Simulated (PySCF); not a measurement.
C$_{4}$H$_{5}$Si, charge +1, singlet, at a GFN2-xTB geometry (a state made from the parent by changing its charge); PySCF with DF-HF/6-31+G*.

Here is a job for PySCF.
```python
from pyscf import gto, scf

mol = gto.M(
    atom='''
C    -0.58722347   -1.34233071   -0.01665540
C     0.72483866   -1.11555901   -0.21402947
Si    1.00410649    0.74584399   -0.10262398
C    -0.82971314    1.03765891    0.22474809
C    -1.43890374   -0.16266385    0.22373427
H    -1.03131349   -2.32559879   -0.02655408
H     1.44215828   -1.89772711   -0.39860849
H     2.16313959    1.60676650   -0.22108212
H    -1.34834372    1.96741197    0.38902024
H    -2.49712141   -0.29530048    0.38717522
''',
    basis='6-31+g*',
    charge=1,
    verbose=4,
)

mf = scf.RHF(mol)
mf = mf.density_fit(auxbasis='def2-universal-jkfit')
mf.kernel()
```

Output, abridged:

```
PySCF version 2.14.0

[INPUT] verbose = 4
[INPUT] num. atoms = 10
[INPUT] num. electrons = 42
[INPUT] charge = 1
[INPUT] spin (= nelec alpha-beta = 2S) = 0
[INPUT] symmetry False subgroup None
[INPUT] Mole.unit = angstrom
[INPUT] Symbol           X                Y                Z      unit          X                Y                Z       unit  Magmom
[INPUT]  1 C     -0.587223470000  -1.342330710000  -0.016655400000 AA   -1.109691532217  -2.536637410493  -0.031474144495 Bohr   0.0
[INPUT]  2 C      0.724838660000  -1.115559010000  -0.214029470000 AA    1.369746551897  -2.108101004691  -0.404457080886 Bohr   0.0
[INPUT]  3 Si     1.004106490000   0.745843990000  -0.102623980000 AA    1.897486265998   1.409440872753  -0.193931216013 Bohr   0.0
[INPUT]  4 C     -0.829713140000   1.037658910000   0.224748090000 AA   -1.567930596553   1.960891150615   0.424712337119 Bohr   0.0
[INPUT]  5 C     -1.438903740000  -0.162663850000   0.223734270000 AA   -2.719133988212  -0.307390126867   0.422796494979 Bohr   0.0
[INPUT]  6 H     -1.031313490000  -2.325598790000  -0.026554080000 AA   -1.948900044669  -4.394744788720  -0.050179938690 Bohr   0.0
[INPUT]  7 H      1.442158280000  -1.897727110000  -0.398608490000 AA    2.725284177474  -3.586184497062  -0.753260877026 Bohr   0.0
[INPUT]  8 H      2.163139590000   1.606766500000  -0.221082120000 AA    4.087741394304   3.036348631126  -0.417784657838 Bohr   0.0
[INPUT]  9 H     -1.348343720000   1.967411970000   0.389020240000 AA   -2.548000352577   3.717869797491   0.735141710513 Bohr   0.0
[INPUT] 10 H     -2.497121410000  -0.295300480000   0.387175220000 AA   -4.718875564688  -0.558037031653   0.731655128018 Bohr   0.0

nuclear repulsion = 190.895538800079
number of shells = 52
number of NR pGTOs = 199
number of NR cGTOs = 104
basis = 6-31+g*
ecp = {}

******** <class 'pyscf.df.df_jk.DFRHF'> ********
method = DFRHF
initial guess = minao
damping factor = 0
level_shift factor = 0
DIIS = <class 'pyscf.scf.diis.CDIIS'>
diis_start_cycle = 1
diis_space = 8
diis_damp = 0
SCF conv_tol = 1e-09
SCF conv_tol_grad = None
SCF max_cycles = 50
direct_scf = False
Set gradient conv threshold to 3.16228e-05
Initial guess from minao.
******** <class 'pyscf.df.df.DF'> ********
auxbasis = def2-universal-jkfit
init E= -444.257171292277
  HOMO = -0.222136241051173  LUMO = -0.111223073485565  gap/eV = 3.01810
cycle= 1 E= -442.885316342556  delta_E= 1.37  |g|= 0.449  |ddm|=  3.2
  HOMO = -0.559833513666648  LUMO = -0.269379869897513  gap/eV = 7.90365
cycle= 2 E= -442.969163809514  delta_E= -0.0838  |g|= 0.128  |ddm|= 1.23
  HOMO = -0.516538937627991  LUMO = -0.210959115151482  gap/eV = 8.31525
cycle= 3 E= -442.97509272245  delta_E= -0.00593  |g|= 0.0464  |ddm|= 0.619
  HOMO = -0.524532412484429  LUMO = -0.213329752027033  gap/eV = 8.46826
cycle= 4 E= -442.975837787573  delta_E= -0.000745  |g|= 0.0117  |ddm|= 0.197
  HOMO = -0.524066800147064  LUMO = -0.214825342012107  gap/eV = 8.41489
cycle= 5 E= -442.975888961264  delta_E= -5.12e-05  |g|= 0.0043  |ddm|= 0.0347
  HOMO = -0.52402871412281  LUMO = -0.21472516441662  gap/eV = 8.41658
cycle= 6 E= -442.975894929853  delta_E= -5.97e-06  |g|= 0.00108  |ddm|= 0.0135
  HOMO = -0.52432225253706  LUMO = -0.214710443501951  gap/eV = 8.42497
cycle= 7 E= -442.975895747237  delta_E= -8.17e-07  |g|= 0.000537  |ddm|= 0.00396
  HOMO = -0.52429208852507  LUMO = -0.214669635808208  gap/eV = 8.42526
cycle= 8 E= -442.975895908815  delta_E= -1.62e-07  |g|= 0.000149  |ddm|= 0.00161
  HOMO = -0.524308593802682  LUMO = -0.214658786084327  gap/eV = 8.42600
cycle= 9 E= -442.975895924877  delta_E= -1.61e-08  |g|= 2.2e-05  |ddm|= 0.000667
  HOMO = -0.524307061391867  LUMO = -0.214659245548511  gap/eV = 8.42595
cycle= 10 E= -442.975895925265  delta_E= -3.88e-10  |g|= 4.35e-06  |ddm|= 0.000107
  HOMO = -0.524307164935945  LUMO = -0.214659778761231  gap/eV = 8.42593
Extra cycle  E= -442.97589592528  delta_E= -1.55e-11  |g|= 1.85e-06  |ddm|= 2.36e-05
converged SCF energy = -442.97589592528
```
